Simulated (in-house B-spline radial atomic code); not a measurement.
## Ionising Lr⁵²⁺ with different functionals

Computed with an all-electron radial atomic-structure program (B-spline basis): scalar-relativistic (spin-free X2C) Hamiltonian, Fermi nucleus of rms radius 5.94651 fm, spin-polarised at highest spin, spherical fractional occupations for the functionals. The ionisation energy is the difference of two self-consistent energies, [Kr] 4d10 4f5 → [Kr] 4d10 4f4, without Breit or QED terms; ε is the level of the shell that loses the electron (its least bound occupied spin orbital). There is no spin-orbit coupling in this Hamiltonian.

Hybrids are left out here: with spherical fractional occupations of an open shell their exact exchange keeps a self-interaction that integer-occupation calculations don't have.

| method | rung | ΔSCF (eV) | -ε(4f) (eV) |
| --- | --- | --- | --- |
| LDA PW92 | LDA | ? | ? |
| LDA VWN5 | LDA | 2939.4 | 2895.8 |
| PW91 | GGA | ? | ? |
| AM05 | GGA | 2939.3 | 2895.7 |
| revTPSS | meta-GGA | 2938.8 | 2895.3 |

**Question.** What does PW91 give?

**Answer.** ΔSCF 2939.6 eV, and -ε(4f) = 2896.0 eV.

**Question.** What does LDA PW92 give?

**Answer.** ΔSCF 2939.4 eV, and -ε(4f) = 2895.8 eV.

**Question.** How do they compare with the NIST value?

**Answer.** NIST lists 2860 eV ± 150 (tabulated theory, ground level to ground level). Errors run from +78.8 to +79.6 eV; all lie within about twice that uncertainty, so the table can't rank the methods.

Run times: 5 timed runs behind this took 0.24 to 0.45 s of wall time each (median 0.24 s), on one thread (processor not recorded).
